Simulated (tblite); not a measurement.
HCl4Si2, charge +1, singlet, at a GFN2-xTB geometry (a state made from the parent by changing its charge); GFN1-xTB run with tblite 0.6.0.

tblite was given this input:
```
$ tblite run mol.xyz --method gfn1 --charge 1 --spin 0 --grad --json tblite.json --no-restart

# file mol.xyz
7

Cl     1.90058336    -1.96485343    -0.55721333
Si     1.06146558    -0.22732936    -0.20031805
Cl     2.28984178     1.20640852     0.33048083
Si    -1.33409004     0.01849011    -0.38242684
Cl    -2.13906946    -1.00200039     1.12123920
Cl    -1.73071141     1.96538221    -0.31527312
H     -1.63421017    -0.56017836    -1.68854230
```

The log (banner, timings and long lists left out):

```
xTB calculator
 | screened Coulomb repulsion
 | Coulomb electrostatics
 |  * isotropic Klopman-Ohno-Mataga-Nishimoto electrostatics
 |  * onsite third-order electrostatics
 | DFT-D3(BJ) dispersion correction

halogen bonding energy    0.0000000000000E+00 Eh
repulsion energy          9.0510387681994E-02 Eh
dispersion energy        -5.2135947120778E-03 Eh
number of electrons       3.6000000000000E+01 e
integral cutoff           2.8146159136829E+01 bohr

------------------------------------------------------------
  cycle        total energy    energy error   density error
------------------------------------------------------------
      1     -21.08378196540  -2.1169079E+01   4.6090334E-01
      2     -21.09367559845  -9.8936331E-03   2.6391497E-01
      3     -21.08921335369   4.4622448E-03   5.9437302E-02
      4     -21.09617127587  -6.9579222E-03   1.4288370E-02
      5     -21.09615331002   1.7965853E-05   5.9230546E-03
      6     -21.09621557813  -6.2268112E-05   3.9154545E-03
      7     -21.09623963857  -2.4060438E-05   1.4662514E-03
      8     -21.09624646692  -6.8283562E-06   4.9443543E-05
      9     -21.09624647161  -4.6822883E-09   2.7438259E-05
     10     -21.09624647317  -1.5670985E-09   4.7257773E-06
------------------------------------------------------------

electronic energy        -2.1181543266144E+01 Eh
total energy             -2.1096246473174E+01 Eh

Post processing:
 | Mayer-Wiberg bond orders

[Info] Tight-binding results written to 'tblite.txt'
[Info] JSON dump of results written to 'tblite.json'
```
